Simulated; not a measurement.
Input (PBE0/def2-TZVPD):

Input:
```yaml
crystal:
  periodic: [false, false, false]
  atoms:
    - {symbol: Al, position_ang: [-0.15526539, -0.72569440, -0.28210757]}
    - {symbol: C, position_ang: [0.39017292, 1.03799155, 0.41475884]}
    - {symbol: H, position_ang: [-0.08535335, 1.20433579, 1.38767278]}
    - {symbol: H, position_ang: [0.02484031, 1.82089132, -0.25900463]}
    - {symbol: H, position_ang: [1.46645436, 1.16248934, 0.53339726]}
    - {symbol: H, position_ang: [-1.72852874, -0.98163855, -0.48322008]}
basis:
  gaussian:
    orbitals: def2-TZVPD
hamiltonian:
  xc: {name: PBE0}
total_charge: -1
```

End of the output:

```
WARN dft: RAYON_NUM_THREADS=1 ignored (pool sized by the plan → 1); use --threads N
Functional definition: PBE0
integrals: 0.03 GiB planned
672 factors; their error is unknown
mean field: 0.33 GiB planned
mean field evaluation 1: about -7692.6323 eV, gradient 2.4e1 eV
mean field evaluation 2: about -7692.3789 eV, gradient 2.6e1 eV
mean field evaluation 4: about -7694.2053 eV, gradient 3.9e-1 eV
mean field evaluation 8: about -7694.2112 eV, gradient 2.3e-1 eV
mean field evaluation 16: about -7694.2113 eV, gradient 5.6e-5 eV
mean field -7694.21126784 eV, -282.7570487695 hartree, gradient 5.6e-5 eV, S^2 0.000000; 0 other end points of the search recorded, 0 dependent functions left out
reference -7694.21130453 eV, -282.7570501177 hartree; 12, 12 occupied and 104, 104 virtual orbitals, 672 factors
Total energy: -7694.21130453 eV, -282.7570501177 hartree
```
